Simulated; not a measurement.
Reactions of C2H3F3GeO2, SMILES `CC(=O)[O][Ge]([F])([F])[F]`.

Calculated with an electronic-structure code (gas phase, PBE0-D4/def2-TZVP geometries, no zero-point term in ΔE). CCSD(T)/CBS is the MP2 limit (def2-TZVPP, def2-QZVPP) plus CCSD(T) − MP2 in def2-TZVPP, frozen cores. This one scheme is used for every species. Functionals use def2-TZVPP. Open shells (•) are unrestricted, without spin–orbit coupling. For Ge outer-core shells are correlated without core-valence functions, which leaves a few kJ/mol of doubt a bond. Scalar relativity is left out up to krypton. One conformer a species, not always the lowest. Close contacts that the SMILES don't draw, and that count in the energies: Ge···O 2.15 Å in `CC(=O)[O][Ge]([F])([F])[F]`.

| reaction | PBE0-D4 (eV) | CCSD(T)/def2-SVP (eV) | revPBE-D4 (eV) | RPA@PBE/def2-TZVPP (eV) | CCSD(T)/CBS(def2) (eV) |
| --- | --- | --- | --- | --- | --- |
| `CC(=O)[O][Ge]([F])([F])[F]` + `CBO` → `[OH][Ge]([F])([F])[F]` + `CBOC(C)=O` | 0.31 | 0.27 | 0.32 | 0.32 | 0.25 |
| `CC(=O)[O][Ge]([F])([F])[F]` + `FBF` → `[F][Ge]([F])([F])[F]` + `CC(=O)OBF` | 0.32 | 0.22 | 0.32 | 0.34 | 0.30 |
| `CC(=O)[O][Ge]([F])([F])[F]` + H₂S → `[F][Ge]([F])([F])[SH]` + acetic acid | -0.26 | -0.18 | -0.28 | -0.04 | -0.18 |
| `CC(=O)[O][Ge]([F])([F])[F]` → `[CH3][Ge]([F])([F])[F]` + carbon dioxide | -0.04 | -0.24 | -0.25 | -0.16 | -0.11 |
| `CC(=O)[O][Ge]([F])([F])[F]` + dimethylamine → `C[N](C)[Ge]([F])([F])[F]` + acetic acid | 0.01 | -0.13 | 0.01 | 0.06 | -0.02 |
| `CC(=O)[O][Ge]([F])([F])[F]` → `C[C]=O`• + `[O][Ge]([F])([F])[F]`• | 5.06 | 4.96 | 4.90 | 4.76 | 5.17 |

Largest T1 diagnostic: 0.019, for `C[C]=O`•.

Wall-clock times of runs on species here (3 to 13 atoms): revPBE-D4/def2-TZVPP single point (16 runs), 0.15 to 11 s each on 2 to 4 threads, plus one NVIDIA H100 GPU for 2 of the runs; PBE0-D4/def2-TZVP vibrational analysis (16 runs), 2.9 s to 2.4 min each on 2 to 4 threads, plus one NVIDIA H100 GPU for 2 of the runs. They ran on various AMD EPYC, Arm Neoverse and Intel Xeon processors (where recorded). Some hosts and some GPUs were shared, so the times are rough. The program was a development build.
